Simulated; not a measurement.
`C[SiH](C)I` + HBr → `C[SiH](C)Br` + HI at 500 K and 1 bar (ligand exchange at the Si–I bond).

Program: an electronic-structure code. Geometries: PBE0-D4/def2-TZVP. ΔE: electronic, gas phase. CCSD(T)/CBS adds triple-zeta CCSD(T) − MP2 to the extrapolated MP2 energy (def2 sets, frozen cores). Elements past krypton have def2 core potentials. For Br, I outer-core shells are correlated without core-valence functions, which leaves a few kJ/mol of doubt a bond. Scalar relativity is left out up to krypton.

```
      species  CCSD(T)/CBS energy (Eh)  H − E (kJ/mol)  S (J/(mol·K))
 `C[SiH](C)I`               -666.90817           264.9          419.2
          HBr              -2573.91920            30.5          213.7
`C[SiH](C)Br`              -2942.79434           265.2          410.6
           HI               -298.03592            28.6          221.6
```

H − E and S are ideal-gas, rigid-rotor, harmonic terms from PBE0-D4/def2-TZVP. 1 Eh = 2625.50 kJ/mol, R = 8.31446 J/(mol·K).

Q: By hand: ΔE, ΔH, ΔS and ΔG.

A: ΔE = (-2942.79434) + (-298.03592) − (-666.90817) − (-2573.91920) = -0.00289 Eh = -7.6 kJ/mol. Δ(H − E) = 265.2 + 28.6 − 264.9 − 30.5 = -1.6, so ΔH = -9.2 kJ/mol. ΔS = 410.6 + 221.6 − 419.2 − 213.7 = -0.7 J/(mol·K). ΔG = -9.2 − 500 × (-0.7)/1000 = -8.8 kJ/mol.

Q: By hand: the equilibrium constant, and the temperature at which ΔG would vanish if ΔH and ΔS stayed fixed.

A: log₁₀ K = −ΔG/(RT ln 10) = 0.9. ΔG = 0 at ΔH/ΔS = 13143 K, far beyond where these terms or the molecules hold.

The number of gas molecules stays the same, so ΔS is small and ΔH decides. A doubt of 5 kJ/mol in ΔE shifts log₁₀ K by 0.5 here. These are equilibria of isolated gas molecules and say nothing of rates. Largest T1 diagnostic: 0.008 (customary marks: 0.02 for closed shells, 0.045 for open ones).

Wall times of runs on species here (2 to 11 atoms): PBE0-D4/def2-TZVP relaxation (4 runs), 2 to 21 s each; PBE0-D4/def2-TZVP vibrational analysis (4 runs), 3.5 s to 2.9 min each. They ran on 2 to 4 threads of various AMD EPYC, Arm Neoverse and Intel Xeon processors (where recorded). Some hosts were shared with other jobs. The program was a development build.
